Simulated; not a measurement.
`CO[SiH](S)Cl` + `CB(O)[SiH3]` → `CO[SiH](O)Cl` + `CB([SiH3])S`  (redistribution)

Program: an electronic-structure code. Geometries: PBE0-D4/def2-TZVP. ΔE: electronic, gas phase. CBS: MP2 limit from def2 TZ/QZ plus the TZ coupled-cluster correction, frozen cores. Functionals use def2-TZVPP. B3LYP here is the variant with VWN-RPA as its local correlation; programs differ in this. Each species was taken in one conformer, which may not be the lowest.

```
       species  B3LYP energy (Eh)
`CO[SiH](S)Cl`        -1264.48418
 `CB(O)[SiH3]`         -432.02846
`CO[SiH](O)Cl`         -941.54774
 `CB([SiH3])S`         -754.96971
```

Question: Work out ΔE.

Answer: ΔE = (-941.54774) + (-754.96971) − (-1264.48418) − (-432.02846) = -0.00481 Eh = -12.6 kJ/mol. CCSD(T)/CBS gives -16.3 kJ/mol.

Largest T1 diagnostic among the species: 0.014.

Wall times of runs on species here: PBE0-D4/def2-TZVP vibrational analysis (3 runs), 2.1 to 3.1 min each. They ran on 2 threads of various AMD EPYC and Intel Xeon processors, plus one NVIDIA H100 GPU for one of the runs. Shared hosts and GPUs; development build.
